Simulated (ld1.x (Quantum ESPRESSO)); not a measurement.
Scattering properties, TM semilocal potential for Nd (Z = 60)

* Element: neodymium (Nd)
* Generator: ld1.x (Quantum ESPRESSO) 7.5
* Type: norm-conserving Troullier–Martins (semilocal form)
* Functional: PBE
* Relativity: scalar-relativistic
* Frozen core: [Kr] 4d10 4f3
* Valence charge: 11
* Reference configuration: 5s2 5p6 5d1 6s2 6p0
* Partial waves: 5s (bound): rc 1.70 bohr; 5d (bound): rc 2.95 bohr; 5p (bound): rc 2.70 bohr
* Local potential: the p channel
* Core correction: none

Occupied shells without a wave of their own: 6s. They enter only through the test configuration that unscreens the potential.

The phase is arctan(r·u′/u) with u = r·R(r), unwrapped; energies in Ry, scanned from -5 to 5 Ry. A pole is an energy at which the radial function vanishes at the test radius. The pseudo phase is shifted by a multiple of π to meet the all-electron one at the reference energy, and phase errors are pseudo minus all-electron; the curves can meet again beyond the range given. Levels narrower than the energy grid can be missing from the lists of poles.

| channel | radius (bohr) | reference energy (Ry) | poles, all-electron | poles, pseudo | unbroken range about the reference energy with phases within 0.05 rad | phase error 1 Ry above the reference energy (rad) |
| --- | --- | --- | --- | --- | --- | --- |
| s | 3.20 | -3.21 | -3.18, 1.97 | -3.18, 1.78 | below -0.3 | -0.000 |
| p | 3.20 | -1.81 | -1.70, 3.08 | -1.70, 2.46 | below -0.1 | -0.009 |
| d | 3.20 | -0.21 | 0.37 | 0.37, 4.86 | below 2.0 | -0.002 |

Phases in the d channel:

| E (Ry) | all-electron | pseudo |
| --- | --- | --- |
| -5.00 | 1.428 | 1.428 |
| -4.48 | 1.419 | 1.419 |
| -3.96 | 1.409 | 1.409 |
| -3.44 | 1.396 | 1.396 |
| -2.92 | 1.379 | 1.379 |
| -2.40 | 1.355 | 1.355 |
| -1.88 | 1.320 | 1.320 |
| -1.36 | 1.258 | 1.257 |
| -0.84 | 1.094 | 1.094 |
| -0.32 | -0.197 | -0.197 |
| 0.20 | -1.487 | -1.487 |
| 0.72 | -1.679 | -1.680 |
| 1.24 | -1.809 | -1.813 |
| 1.76 | -2.025 | -2.044 |
| 2.28 | -2.823 | -2.961 |
| 2.80 | -4.145 | -4.212 |
| 3.32 | -4.473 | -4.499 |
| 3.84 | -4.591 | -4.608 |
| 4.36 | -4.655 | -4.670 |
| 4.88 | -4.699 | -4.714 |

Time and hardware: the run behind this took 1.9 s (wall time) on one thread (processor not recorded).
